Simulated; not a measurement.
Mg+, configuration [Ne] 3s1 (the NIST ground configuration).

Calculated with a radial shooting solver on a logarithmic mesh with Libxc functionals: scalar-relativistic Kohn-Sham, r2SCAN, spin-unpolarised, spherical densities, finite nucleus; meta-GGA in the generalised Kohn-Sham scheme; Fermi nuclear charge, rms radius 3.057 fm.

Energy parts (eV):
| part | energy |
|---|---|
| total | -5444.363 |
| kinetic | 5451.334 |
| electron-nucleus | -12962.859 |
| Hartree | 2509.381 |
| exchange-correlation | -442.219 |

Orbitals (lengths in bohr, moments of r in powers of bohr; <r^-3> diverges for s and p1/2; r(90%) holds 90 % of the orbital's charge):
orbital,occ.,eigenvalue (eV),<r^4>,<r^-3>,r(90%),<1/r>
1s,2,-1278.157,0.001378,-,0.233,11.63
2s,2,-92.0896,0.6362,-,1.10,2.110
2p,6,-57.1898,0.8504,25.62,1.17,1.960
3s,1,-11.3023,141.1,-,4.29,0.4610

The highest occupied level is 3s at -11.302 eV. The density falls to 0.001 e/bohr^3 at r = 3.85 bohr.

Time and hardware: the run behind this took 0.1 s of wall time on one thread (processor not recorded).
